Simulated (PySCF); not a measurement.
**Structure from 2D NMR**

Compound of formula C$_{5}$H$_{10}$OSi$_{2}$. Correlations simulated from computed shifts and the bond graph:

HSQC (one-bond C–H):
```
  δH     δC
6.06  149.3
5.42  124.1
5.28  124.1
2.76   34.0
```

COSY cross peaks (H two or three bonds apart, from the bond graph; peaks can be absent where the dihedral angle is near 90°):
```
  δH    δH
6.06  5.42
6.06  5.28
6.06  2.76
5.42  5.28
4.54  3.53
```

HMBC (two and three bonds, from the bond graph):
```
  δH                        δC
6.06          124.1, 34.0, 7.2
5.42               149.3, 34.0
5.28               149.3, 34.0
4.54          183.2, 34.0, 7.2
3.53                       7.2
2.76  183.2, 149.3, 124.1, 7.2
```

Carbons without hydrogens: δ 183.2, 7.2.

[PySCF 2.14: GFN2-xTB geometry; GIAO PBE0/pcSseg-1 shieldings; a single conformation; fast rotation and ring inversion assumed for equivalent nuclei; no relativistic terms; isolated molecule]

Scale: $^{1}$H (σref 31.72), $^{13}$C (σref 186.93) against TMS (reference shieldings calculated alike).

Exchangeable hydrogens are left out of these lists.

Problem. Which molecule is this?

Solution. SMILES C=CCC(=C=O)[SiH2][SiH3].

Atom-mapped SMILES (the numbers label the heavy atoms): `[CH2:1]=[CH:2][CH2:3][C:4](=[C:5]=[O:6])[SiH2:7][SiH3:8]` (H(Xn): hydrogen on atom n). Ha(C1) is cis to C3; Hb(C1) is trans to C3.

δC 183.2 is C5, a central carbon of a ketene. δC 149.3 is C2, an alkene CH (δH 6.06). δC 124.1 is C1, a terminal =CH2 carbon (δH 5.28, 5.42). δC 34.0 is C3, an allylic sp3 CH2 (δH 2.76). δC 7.2 is C4, a terminal carbon of a ketene. HMBC from δH 6.06 reaches the proton-free carbon C4. HMBC from δH 4.54 reaches the proton-free carbons C5, C4. HMBC from δH 3.53 reaches the proton-free carbon C4. HMBC from δH 2.76 reaches the proton-free carbons C5, C4. COSY links 6.06–5.42, 6.06–5.28, 6.06–2.76, 5.42–5.28, 4.54–3.53.

This is the structure that produced the data.

Shifts are as computed. Against solution values, carbons near 30 ppm lie about +3 ppm off and those near 130 ppm about +5 ppm. Of 1309 compounds with measured shifts, 239 miss one by over three times the rms of a fit or turn the order of signals round; such compounds aren't used in these exercises.

Run time: the PBE0/pcSseg-1 NMR shielding run behind this (18 atoms in its input) needed 64 s (wall time) on one thread of Arm Neoverse N1, with a peak memory of 0.9 GiB. The host was shared with other jobs, which can slow a run.
